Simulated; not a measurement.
`B[SiH](Br)N=C` + `C[NH][GeH3]` → `B[N](C)[GeH3]` + `C=N[SiH2]Br` at 500 K and 1 bar (cleavage of the B–Si bond).

Computed with an electronic-structure code on PBE0-D4/def2-TZVP structures; ΔE is electronic, products minus reactants. CCSD(T)/CBS is the MP2 limit (def2-TZVPP, def2-QZVPP) plus CCSD(T) − MP2 in def2-TZVPP, frozen cores. For Br, Ge outer-core shells are correlated without core-valence functions, which leaves a few kJ/mol of doubt a bond. Scalar relativity is left out up to krypton. Each species was taken in one conformer, which may not be the lowest. Close contacts that the SMILES don't draw, and that count in the energies: Br···B 2.40 Å in `B[SiH](Br)N=C`.

```
        species  CCSD(T)/CBS energy (Eh)  H − E (kJ/mol)  S (J/(mol·K))
`B[SiH](Br)N=C`              -2982.95807           210.7          426.6
  `C[NH][GeH3]`              -2173.06430           241.1          362.9
`B[N](C)[GeH3]`              -2198.49616           281.2          399.2
  `C=N[SiH2]Br`              -2957.59030           166.0          378.4
```

H − E and S are ideal-gas, rigid-rotor, harmonic terms from PBE0-D4/def2-TZVP, for one conformer and one mirror image of each species. 1 Eh = 2625.50 kJ/mol, R = 8.31446 J/(mol·K).

Task: By hand: ΔE, ΔH, ΔS and ΔG.

Result: ΔE = (-2198.49616) + (-2957.59030) − (-2982.95807) − (-2173.06430) = -0.06409 Eh = -168.3 kJ/mol. Δ(H − E) = 281.2 + 166.0 − 210.7 − 241.1 = -4.6, so ΔH = -172.9 kJ/mol. ΔS = 399.2 + 378.4 − 426.6 − 362.9 = -11.9 J/(mol·K). ΔG = -172.9 − 500 × (-11.9)/1000 = -167.0 kJ/mol.

Task: By hand: the equilibrium constant, and the temperature at which ΔG would vanish if ΔH and ΔS stayed fixed.

Result: log₁₀ K = −ΔG/(RT ln 10) = 17.4. ΔG = 0 at ΔH/ΔS = 14529 K, far beyond where these terms or the molecules hold.

The number of gas molecules stays the same, so ΔS is small and ΔH decides. A doubt of 5 kJ/mol in ΔE shifts log₁₀ K by 0.5 here. Other conformers and mirror images would add mixing entropy, several J/(mol·K) or more a flexible species. These are equilibria of isolated gas molecules and say nothing of rates. Largest T1 diagnostic: 0.013 (customary marks: 0.02 for closed shells, 0.045 for open ones).

Wall times of runs on species here (8 to 12 atoms): PBE0-D4/def2-TZVPP single point (4 runs), 1.9 to 4.4 s each on 2 to 4 threads; MP2/def2-QZVPP single point (4 runs), 4 to 35 s each on 2 to 4 threads, plus one NVIDIA H100 GPU for one of the runs; PBE0-D4/def2-TZVP vibrational analysis (4 runs), 63 s to 2.8 min each on 2 to 4 threads, plus one NVIDIA H100 GPU for one of the runs; CCSD(T)/def2-TZVPP single point (4 runs), 3.3 s to 2.7 min each on 2 to 4 threads, plus one NVIDIA H100 GPU for one of the runs. They ran on AMD EPYC 7R13 or Arm Neoverse V2 (where recorded). Some hosts and some GPUs were shared with other jobs. The program was a development build.
